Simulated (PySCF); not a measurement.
Molfile (atoms numbered from 1):
```
CH14GeNPSi3
     RDKit          3D

 21 20  0  0  0  0  0  0  0  0999 V2000
    2.3805    0.6807   -0.1453 Si  0  0  0  0  0  4  0  0  0  0  0  0
    2.3517   -1.1325    0.3715 C   0  0  0  0  0  0  0  0  0  0  0  0
    0.6517   -1.9883   -0.0642 Ge  0  0  0  0  0  4  0  0  0  0  0  0
   -0.7291   -0.7755    0.2602 N   0  0  0  0  0  0  0  0  0  0  0  0
   -1.1420   -0.4048    1.9210 Si  0  0  0  0  0  4  0  0  0  0  0  0
   -1.5996    0.0034   -1.0419 Si  0  0  0  0  0  4  0  0  0  0  0  0
   -1.3410    2.2569   -0.9199 P   0  0  0  0  0  0  0  0  0  0  0  0
    1.8291    0.8218   -1.5286 H   0  0  0  0  0  0  0  0  0  0  0  0
    1.5621    1.5056    0.7904 H   0  0  0  0  0  0  0  0  0  0  0  0
    3.7827    1.2026   -0.1411 H   0  0  0  0  0  0  0  0  0  0  0  0
    2.5387   -1.2170    1.4544 H   0  0  0  0  0  0  0  0  0  0  0  0
    3.1580   -1.6815   -0.1429 H   0  0  0  0  0  0  0  0  0  0  0  0
    0.4033   -3.2371    0.8053 H   0  0  0  0  0  0  0  0  0  0  0  0
    0.5878   -2.3334   -1.5627 H   0  0  0  0  0  0  0  0  0  0  0  0
   -0.4545   -1.3951    2.8054 H   0  0  0  0  0  0  0  0  0  0  0  0
   -2.6218   -0.4886    2.1265 H   0  0  0  0  0  0  0  0  0  0  0  0
   -0.7049    0.9689    2.3229 H   0  0  0  0  0  0  0  0  0  0  0  0
   -1.0342   -0.4446   -2.3495 H   0  0  0  0  0  0  0  0  0  0  0  0
   -3.0523   -0.3601   -0.9915 H   0  0  0  0  0  0  0  0  0  0  0  0
   -2.2181    2.3818    0.2035 H   0  0  0  0  0  0  0  0  0  0  0  0
   -2.3930    2.4858   -1.8630 H   0  0  0  0  0  0  0  0  0  0  0  0
  1  2  1  0
  2  3  1  0
  3  4  1  0
  4  5  1  0
  4  6  1  0
  6  7  1  0
  1  8  1  0
  1  9  1  0
  1 10  1  0
  2 11  1  0
  2 12  1  0
  3 13  1  0
  3 14  1  0
  5 15  1  0
  5 16  1  0
  5 17  1  0
  6 18  1  0
  6 19  1  0
  7 20  1  0
  7 21  1  0
M  END
```

Geometry: PBE0-D3(BJ)/def2-SVP; GIAO shifts from PySCF 2.14.0 with density-fitted response routines, gas phase, non-relativistic, averaged over equivalent atoms.

At PBE0/pcSseg-1 (241 basis functions, 65 s wall time on 1 thread of an x86-64 server CPU, shared host):
```json
{"atoms": "Si6", "δ (ppm)": "-13.0"}
{"atoms": "Si5", "δ (ppm)": "-46.6"}
{"atoms": "Si1", "δ (ppm)": "-63.0"}
{"atoms": "C2", "δ (ppm)": "-7.0"}
{"atoms": "Ge3", "δ (ppm)": "-6.3"}
{"atoms": "N4", "δ (ppm)": "2.7"}
{"atoms": "P7", "δ (ppm)": "-275.3"}
{"atoms": "H18/H19", "δ (ppm)": "5.44"}
{"atoms": "H13/H14", "δ (ppm)": "5.05"}
{"atoms": "H15/H16/H17", "δ (ppm)": "4.70"}
{"atoms": "H8/H9/H10", "δ (ppm)": "4.18"}
{"atoms": "H20/H21", "δ (ppm)": "1.70"}
{"atoms": "H11/H12", "δ (ppm)": "0.13"}
```

Scale: TMS for ²⁹Si (σref 351.99) and ¹³C (σref 184.41) and ¹H (σref 31.27); ⁷³Ge (σref 1330.28) against GeMe4; ¹⁵N (σref 265.67) vs NH3; H3PO4 for ³¹P (σref 310.13) (reference shieldings calculated alike).

Question: Predict the values at KT2/pcSseg-1 on the same geometry.

Answer: 
```csv
atoms,δ at KT2/pcSseg-1,change
Si6,-11.0,+2.0
Si5,-46.6,+0.0
Si1,-65.5,-2.5
C2,-4.6,+2.4
Ge3,-2.6,+3.7
N4,11.7,+9.0
P7,-264.1,+11.2
H18/H19,5.68,+0.24
H13/H14,5.25,+0.20
H15/H16/H17,4.88,+0.18
H8/H9/H10,4.27,+0.09
H20/H21,1.72,+0.02
H11/H12,0.28,+0.15
```

Scale: ²⁹Si (361.05 ppm) and ¹³C (183.22 ppm) and ¹H (31.18 ppm) vs TMS; ⁷³Ge (1323.40 ppm) vs GeMe4; ¹⁵N (264.30 ppm) vs NH3; H3PO4 for ³¹P (325.43 ppm) (reference shieldings calculated alike).

The largest change is at P7 (phosphorus bonded to Si, 2 H). Cost: 241 basis functions, 70 s wall time on 1 thread of an x86-64 server CPU, shared host.

Relativistic effects, spin–orbit coupling among them, are left out; they matter for Ge and for the light atoms bonded to it. Experimental scales use liquid or dissolved standards, which lie at an offset from isolated NH3 (liquid NH3: subtract about 20 ppm) and H3PO4.
